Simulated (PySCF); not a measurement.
Level of theory: B3LYP-D3(BJ)/def2-TZVP in PySCF. All species are isolated molecules in the gas phase. One relaxed conformer stands for a flexible species; it need not be the lowest. B3LYP has the VWN-RPA correlation part, as in Gaussian. Excitations are Tamm–Dancoff values on a coarser integration grid. The basis has no diffuse functions, so Rydberg states are missing or too high.

Reference species (SMILES): `B(B)=[SiH2]` (neutral, multiplicity 1).

```json
{
  "T1 excitation (TDA)": "1.60 eV",
  "S1 excitation (TDA)": "2.10 eV",
  "HOMO": "-6.15 eV"
}
```

After one change: the T1 excitation (TDA) goes up by 1.20 eV; the S1 excitation (TDA) goes up by 1.45 eV; the HOMO rises by 0.46 eV.

Problem. What was changed between the two runs? The new species is one of these.
A. `B1B[SiH2]1`
B. `[H]/B=[SiH]\B`
C. `B=B[SiH3]`

Solution. C, `B=B[SiH3]`
